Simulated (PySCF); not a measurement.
Ra(OH)2 at several levels of theory

Computed with PySCF 2.14.0 (density fitting, no spin-orbit coupling) at the geometry relaxed with PBE0:

```xyz
5
Ra(OH)2 (singlet)
Ra    0.0000    0.0000   -0.6812
O     1.9236   -0.0379    0.6602
H     2.4808   -0.0446    1.4403
O    -1.9236    0.0379    0.6602
H    -2.4808    0.0446    1.4403
```

```tsv
level	basis	state	HOMO (eV)	gap (eV)	charge on Ra1 (e)	dipole about the centre of mass (D)	largest force component (eV/Å)
PBE0	Ra CRENBL with ECP78, O def2-SVP, H def2-SVP	singlet	-6.06	4.80	1.06	4.71	0.01
PBE0	Ra CRENBL with ECP78, O def2-TZVP, H def2-TZVP	singlet	-6.39	5.10	1.39	5.30	0.31
```

Charges are Mulliken's, which hang on the basis. The relaxation used the grid (50, 194), these runs (75, 302) or, all-electron (x2c bases, spin-free X2C Hamiltonian), (99, 590).

A further run in the first row's basis gives HOMO (eV) -4.80, gap (eV) 3.55, charge on Ra1 (e) 1.04, dipole about the centre of mass (D) 4.60, largest force component (eV/Å) 0.17. Which level was it?
A. r2SCAN
B. revPBE

A. The others give HOMO -4.54 eV (revPBE).

In the first row's basis the gap widens with exact exchange: 2.8 to 3.5 eV for revPBE, r2SCAN (none); 4.8 eV for PBE0 (a fixed share).

Cost: 4 timed runs behind this (inputs of 5 atoms) needed 2.2 to 4.7 s of wall time each, on 2 threads of Arm Neoverse V1. The hosts were shared with other jobs.
